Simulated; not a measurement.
Spin states of ReS, started linear. Each multiplicity (2, 4, 6, 8) was relaxed separately from this start (or a copy with other small noise):

```xyz
2

Re    -0.0230    -0.0150    -1.1241
S      0.0230     0.0150     1.1241
```

Charge 0. Energies are electronic, without zero-point terms. Only these multiplicities were tried. The multiplicity alone is fixed; the spatial state is the one that the search reached.

Results with r2SCAN/def2-TZVP with def2 ECPs (unrestricted):

| state | ΔE (kcal/mol) | <S²> | point group | bonding | Hessian |
|---|---|---|---|---|---|
| doublet | 23.9 | 2.13 | C∞v | same bonds | minimum |
| quartet | 14.8 | 4.26 | C∞v | same bonds | minimum |
| sextet | 0.0 | 8.79 | C∞v | same bonds | minimum |
| octet | 46.8 | 15.76 | C∞v | same bonds | minimum |

- doublet: Bond lengths (Å): Re1–S2 2.059.
- quartet: Distances (Å): Re1–S2 2.085.
- sextet: Distances (Å): Re1–S2 2.129.
- octet: Bond lengths (Å): Re1–S2 2.492.

Spin–orbit coupling is left out, which matters for heavy atoms.
doublet: <S²> is 2.13 against 0.75 for a pure state, so the energy is that of a mixture of spin states.
quartet: <S²> is 4.26 against 3.75 for a pure state, so the energy is that of a mixture of spin states.
